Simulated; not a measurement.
`CCCCCCCC#N` + `CCCS` → `CCCCCCCCCCS` + `C#N`  (formal exchange of groups at a C–C bond)

Calculated with an electronic-structure code (gas phase, PBE0-D4/def2-TZVP geometries, no zero-point term in ΔE). CBS: MP2 limit from def2 TZ/QZ plus the TZ coupled-cluster correction, frozen cores. This one scheme is used for every species. Functionals use def2-TZVPP. B3LYP here is the variant with VWN-RPA as its local correlation; programs differ in this. One conformer a species, not always the lowest.

```tsv
level	ΔE (kJ/mol)	difference from CCSD(T)/CBS
PBE-D4	50.0	11.6
r2SCAN-D4	50.3	11.9
PBE0-D4	49.5	11.1
B3LYP-D4	48.0	9.6
B2PLYP	49.7	11.3
PBE	55.9	17.5
r2SCAN	52.9	14.5
PBE0	55.0	16.6
HF/def2-TZVPP	56.6	18.2
MP2/def2-TZVPP	40.0	1.6
SCS-MP2/def2-TZVPP	41.1	2.7
HF/def2-QZVPP	56.8	18.4
MP2/def2-QZVPP	39.8	1.4
SCS-MP2/def2-QZVPP	40.9	2.5
HF/CBS(def2)	56.8	18.4
CCSD/CBS(def2)	40.0	1.6
CCSD(T)/CBS	38.4	0
```

Largest T1 diagnostic among the species: 0.014.

The D4 term adds −8.6 kJ/mol with B3LYP and −5.4 kJ/mol with PBE0; it sums over pairs of atoms, weighted by their polarisabilities, and B3LYP, whose exchange is more repulsive, gets the larger term. In def2-TZVPP, CCSD(T) changes the Hartree–Fock value by −17.8 kJ/mol (the triples alone add −1.7 kJ/mol) and MP2 changes it by −16.6 kJ/mol.

CCSD(T)/CBS has its own doubt, a few kJ/mol and more with outer-core shells, so smaller differences from it don't rank the levels.

Wall-clock times of runs on species here: CCSD(T)/def2-TZVPP single point (4 runs), 0.6 s to 1.7 min each. They ran on 2 to 11 threads of AMD EPYC 7R13 or Intel Xeon Platinum 8488C (where recorded), plus one NVIDIA H100 GPU for 2 of the runs. Some shared hosts and GPUs; development build.
